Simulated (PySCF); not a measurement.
Values are calculated unless marked as measured or tabulated.
CH9Ge2Si

The system: CH9Ge2Si, a small molecule (built as: C site whose three back bonds go to SiH3, GeH3, GeH3); neutral, doublet. The structure, one conformer, was relaxed in the gas phase by PBE0-D3(BJ)/def2-SVP. No frequency run checks that it is a minimum.

SMILES: [SiH3][C]([GeH3])[GeH3]

```xyz
13

C    -0.014   -0.024   -0.010
Si   -0.502   -1.808    0.181
Ge   -0.245    1.186    1.487
Ge    0.769    0.609   -1.665
H     0.091   -2.386    1.429
H    -0.054   -2.626   -0.988
H    -1.993   -1.921    0.296
H    -1.706    1.131    1.978
H     0.670    0.751    2.649
H     0.103    2.628    1.075
H     2.293    0.355   -1.634
H     0.173   -0.157   -2.861
H     0.524    2.120   -1.834
```
(Å; atoms numbered from 1)

EPR values by unrestricted B3LYP, IGLO-III on C Si, def2-TZVP-core on Ge, pcH-1 on H (-core: s and p functions uncontracted, three tight s functions added).

Problem. Predict g and the largest hyperfine couplings. Where does the spin sit?

Solution. g = 2.0001, 2.0016, 2.0021. The spin sits on C1 (95 %, bonded to 2 Ge + 1 Si) by Mulliken populations.
```tsv
atom	isotope	isotropic (MHz)	dipolar, principal values (MHz)
C1	13C	79.3	-68.3, -67.8, 136.1
H11	1H	92.5	-2.4, -2.2, 4.6
H7	1H	75.3	-3.1, -1.8, 4.9
H9	1H	64.7	-2.4, -2.2, 4.7
H8	1H	53.8	-2.5, -2.2, 4.7
H5	1H	50.9	-2.9, -2.0, 4.9
```

Problem. How do the isotropic couplings move with BHandHLYP?

Solution. C1 79.3 to 99.5 MHz, H11 92.5 to 85.0 MHz, H7 75.3 to 68.4 MHz, H9 64.7 to 59.6 MHz.

Hyperfine couplings lack scalar relativity, which matters from Cu on.

The 2 runs behind this took 5.8 min in all, one thread each of Intel Xeon 6975P-C on a shared host, launched as `OMP_NUM_THREADS=1 python cluster_run.py task.json out`.
